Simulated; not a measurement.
Results of a calculation; reference values are marked as such.
Species: Fr80+. Configuration: [He] 2s2 2p3 (the NIST ground configuration).

Code: a radial shooting solver on a logarithmic mesh with Libxc functionals. Model: scalar-relativistic Kohn-Sham, LDA (Slater exchange, VWN5 correlation), spin-polarised, spherical densities, finite nucleus; open shells are filled with parallel spins first (spin-orbit coupling, left out, can overturn this in heavy ions); Fermi nuclear charge, rms radius 5.6951 fm.

Energy parts (eV):
part                      energy
total                 -361850.14
kinetic                445956.03
electron-nucleus      -819515.22
Hartree                 14882.42
exchange-correlation    -3173.36

Orbitals (lengths in bohr, moments of r in powers of bohr):
| orbital | occ. | eigenvalue (eV) | <r> |
|---|---|---|---|
| 1s up | 1 | -110683.3 | 0.01478 |
| 1s down | 1 | -110609.5 | 0.01478 |
| 2s up | 1 | -27009.07 | 0.06065 |
| 2s down | 1 | -26893.74 | 0.06075 |
| 2p up | 3 | -24274.26 | 0.05521 |
| 2p down | 0 | -24142.72 | 0.05534 |

The highest occupied level is 2p up at -24274 eV. For comparison, the ionisation energy in NIST's Atomic Spectra Database is 23570 eV (theoretical). In exact Kohn-Sham theory the highest level is minus the ionisation energy, but local and semilocal functionals leave it too shallow, through self-interaction and a potential that decays too fast; potentials with the right tail come closer. Spin moment in Bohr magnetons: 3.

Timing: the run behind this took 0.07 s of wall time on one thread (processor not recorded).
